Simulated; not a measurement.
Reaction (formal exchange of groups at the In–N bond): `C[O][InH][NH2]` + fluoromethane → `C[O][InH][CH2]F` + NH₃

Program: an electronic-structure code. Geometries: PBE0-D4/def2-TZVP. ΔE: electronic, gas phase. CCSD(T)/CBS adds triple-zeta CCSD(T) − MP2 to the extrapolated MP2 energy (def2 sets, frozen cores). This one scheme is used for every species. Functionals use def2-TZVPP. B3LYP here is the variant with VWN-RPA as its local correlation; programs differ in this. HSE06 is defined as in plane-wave codes. Elements past krypton have def2 core potentials. For In outer-core shells are correlated without core-valence functions, which leaves a few kJ/mol of doubt a bond. Each species was taken in one conformer, which may not be the lowest.

**Question.** Is it downhill or uphill in electronic energy at CCSD(T)/CBS, and by how much? (Best estimate.)

**Answer.** The calculation gave: Uphill: ΔE = +13.0 kcal/mol.

**Question.** What do these levels give: PBE-D4, PBE0-D4, B3LYP-D4, HSE06-D4, CAM-B3LYP-D4, ωB97X-V, PBE, B3LYP, HF/def2-SVP, MP2/def2-QZVPP, HF/CBS(def2), CCSD/CBS(def2)? (An estimate is asked.)

**Answer.** The calculation gave: PBE-D4 9.7, PBE0-D4 10.9, B3LYP-D4 11.2, HSE06-D4 10.8, CAM-B3LYP-D4 12.1, ωB97X-V 12.0, PBE 9.8, B3LYP 11.4, HF/def2-SVP 13.6, MP2/def2-QZVPP 13.7, HF/CBS(def2) 15.1, CCSD/CBS(def2) 13.2 kcal/mol.

Largest T1 diagnostic among the species: 0.016.

In def2-TZVPP, CCSD(T) changes the Hartree–Fock value by −2.7 kcal/mol (the triples alone add −0.3 kcal/mol) and MP2 changes it by −1.7 kcal/mol. At CCSD(T), def2-SVP lies −0.9 kcal/mol from the extrapolated value and def2-TZVPP −0.7 kcal/mol.

Wall times of runs on species here (4 to 11 atoms): HSE06-D4/def2-TZVPP single point, 0.65 s on 2 threads; B3LYP-D4/def2-TZVPP single point (4 runs), 0.8 to 3.8 s each on 2 to 4 threads; MP2/def2-QZVPP single point (2 runs), 6 to 17 s each on 4 threads; PBE0-D4/def2-TZVP vibrational analysis (4 runs), 7.5 s to 2.3 min each on 2 to 4 threads. They ran on various AMD EPYC and Intel Xeon processors (where recorded). Some hosts were shared, so the times are rough. The program was a development build.
